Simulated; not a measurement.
`BN(C)[SiH2][SiH3]` + `NN` → `NN[SiH3]` + `BN(C)[SiH3]` at 500 K and 1 bar (cleavage of the Si–Si bond).

Isolated molecules relaxed with PBE0-D4/def2-TZVP; ΔE leaves out vibrations. CBS: MP2 limit from def2 TZ/QZ plus the TZ coupled-cluster correction, frozen cores. This one scheme is used for every species. One conformer a species, not always the lowest.

| species | CCSD(T)/CBS energy (Eh) | H − E (kJ/mol) | S (J/(mol·K)) |
| --- | --- | --- | --- |
| `BN(C)[SiH2][SiH3]` | -701.75815 | 345.1 | 462.9 |
| `NN` | -111.76471 | 163.1 | 257.7 |
| `NN[SiH3]` | -402.05945 | 215.4 | 352.3 |
| `BN(C)[SiH3]` | -411.47782 | 284.7 | 385.1 |

H − E and S are ideal-gas, rigid-rotor, harmonic terms from PBE0-D4/def2-TZVP, for one conformer and one mirror image of each species. 1 Eh = 2625.50 kJ/mol, R = 8.31446 J/(mol·K).

By hand: ΔE, ΔH, ΔS and ΔG.

ΔE = (-402.05945) + (-411.47782) − (-701.75815) − (-111.76471) = -0.01441 Eh = -37.8 kJ/mol. Δ(H − E) = 215.4 + 284.7 − 345.1 − 163.1 = -8.1, so ΔH = -45.9 kJ/mol. ΔS = 352.3 + 385.1 − 462.9 − 257.7 = 16.8 J/(mol·K). ΔG = -45.9 − 500 × (16.8)/1000 = -54.3 kJ/mol.

By hand: the equilibrium constant, and the temperature at which ΔG would vanish if ΔH and ΔS stayed fixed.

log₁₀ K = −ΔG/(RT ln 10) = 5.7. ΔH and −TΔS have one sign here, so there is no such temperature.

ΔH outweighs TΔS. A doubt of 5 kJ/mol in ΔE shifts log₁₀ K by 0.5 here. Other conformers and mirror images would add mixing entropy, several J/(mol·K) or more a flexible species. Modes under 60 cm⁻¹, often nearly free rotors, make the harmonic entropy too high. These are equilibria of isolated gas molecules and say nothing of rates. Largest T1 diagnostic: 0.013 (customary marks: 0.02 for closed shells, 0.045 for open ones).

Wall times of runs on species here (6 to 15 atoms): PBE0-D4/def2-TZVP relaxation (4 runs), 4.5 to 52 s each; PBE0-D4/def2-TZVP vibrational analysis (4 runs), 9 s to 4.5 min each. They ran on 2 to 4 threads of Arm Neoverse V1 (where recorded). Some hosts were shared, and the program was a development build.
